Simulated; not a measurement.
Ionisation ladder of americium, from Am66+ to Am87+. Each ion is in the ground configuration listed by NIST, and IE = E(next ion) - E(this ion). All-electron calculation, Dirac Kohn-Sham, BLYP, spin-unpolarised, spherical densities, finite nucleus; open shells fill j = l - 1/2 first; Fermi nuclear charge, rms radius 5.9048 fm. Program: a radial shooting solver on a logarithmic mesh with Libxc functionals.

Am66+: configuration [Ar] 3d10 4s1; IE, Delta-SCF (eV) 5067.3; <r> HOMO (bohr) 0.270; IE, NIST (eV) 5050; kind theory; error (eV) +17.3
Am67+: configuration [Ar] 3d10; IE, Delta-SCF (eV) 8049.6; <r> HOMO (bohr) 0.130; IE, NIST (eV) 8040; kind theory; error (eV) +9.6
Am68+: configuration [Ar] 3d9; IE, Delta-SCF (eV) 8227.8; <r> HOMO (bohr) 0.130; IE, NIST (eV) 8210; kind theory; error (eV) +17.8
Am69+: configuration [Ar] 3d8; IE, Delta-SCF (eV) 8407.4; <r> HOMO (bohr) 0.129; IE, NIST (eV) 8390; kind theory; error (eV) +17.4
Am70+: configuration [Ar] 3d7; IE, Delta-SCF (eV) 8588.4; <r> HOMO (bohr) 0.128; IE, NIST (eV) 8590; kind theory; error (eV) -1.6
Am71+: configuration [Ar] 3d6; IE, Delta-SCF (eV) 8770.8; <r> HOMO (bohr) 0.127; IE, NIST (eV) 8770; kind theory; error (eV) +0.8
Am72+: configuration [Ar] 3d5; IE, Delta-SCF (eV) 8954.6; <r> HOMO (bohr) 0.127; IE, NIST (eV) 8950; kind theory; error (eV) +4.6
Am73+: configuration [Ar] 3d4; IE, Delta-SCF (eV) 9387.6; <r> HOMO (bohr) 0.121; IE, NIST (eV) 9380; kind theory; error (eV) +7.6
Am74+: configuration [Ar] 3d3; IE, Delta-SCF (eV) 9581.2; <r> HOMO (bohr) 0.120; IE, NIST (eV) 9560; kind theory; error (eV) +21.2
Am75+: configuration [Ar] 3d2; IE, Delta-SCF (eV) 9776.0; <r> HOMO (bohr) 0.120; IE, NIST (eV) 9770; kind theory; error (eV) +6.0
Am76+: configuration [Ar] 3d1; IE, Delta-SCF (eV) 9972.2; <r> HOMO (bohr) 0.119; IE, NIST (eV) 9960; kind theory; error (eV) +12.2
Am77+: configuration [Ar]; IE, Delta-SCF (eV) 10510.2; <r> HOMO (bohr) 0.139; IE, NIST (eV) 10490; kind theory; error (eV) +20.2
Am78+: configuration [Ne] 3s2 3p5; IE, Delta-SCF (eV) 10677.7; <r> HOMO (bohr) 0.139; IE, NIST (eV) 10650; kind theory; error (eV) +27.7
Am79+: configuration [Ne] 3s2 3p4; IE, Delta-SCF (eV) 10845.6; <r> HOMO (bohr) 0.138; IE, NIST (eV) 10830; kind theory; error (eV) +15.6
Am80+: configuration [Ne] 3s2 3p3; IE, Delta-SCF (eV) 11013.5; <r> HOMO (bohr) 0.138; IE, NIST (eV) 11000; kind theory; error (eV) +13.5
Am81+: configuration [Ne] 3s2 3p2; IE, Delta-SCF (eV) 12450.7; <r> HOMO (bohr) 0.122; IE, NIST (eV) 12400; kind theory; error (eV) +50.7
Am82+: configuration [Ne] 3s2 3p1; IE, Delta-SCF (eV) 12641.1; <r> HOMO (bohr) 0.121; IE, NIST (eV) 12600; kind theory; error (eV) +41.1
Am83+: configuration [Ne] 3s2; IE, Delta-SCF (eV) 13056.7; <r> HOMO (bohr) 0.130; IE, NIST (eV) 13000; kind theory; error (eV) +56.7
Am84+: configuration [Ne] 3s1; IE, Delta-SCF (eV) 13226.2; <r> HOMO (bohr) 0.130; IE, NIST (eV) 13190; kind theory; error (eV) +36.2
Am85+: configuration [Ne]; IE, Delta-SCF (eV) 27176; <r> HOMO (bohr) 0.0529; IE, NIST (eV) 27110; kind theory; error (eV) +66.2
Am86+: configuration [He] 2s2 2p5; IE, Delta-SCF (eV) 27622; <r> HOMO (bohr) 0.0526; IE, NIST (eV) 27550; kind theory; error (eV) +72.4
Am87+: configuration [He] 2s2 2p4; IE, Delta-SCF (eV) 28070; <r> HOMO (bohr) 0.0524; IE, NIST (eV) 28040; kind theory; error (eV) +30.0

Reference values: NIST Atomic Spectra Database (exp. = measured, semi-emp. = semi-empirical, theory = theoretical value adopted there). The ionisation energy per charge of the ion left behind rises most, in proportion, at Am85+ ([Ne]), from 155.60 to 316.00 eV. Spin polarisation and multiplet splitting are left out, so open shells lie too high by an amount that depends on their filling.

Beside tabulated values, note that spin-unpolarised runs miss the spin-polarisation part of the exchange energy of open shells.

Cost: 23 timed runs behind this took 0.04 to 0.08 s of wall time each (median 0.07 s), on one thread (processor not recorded).
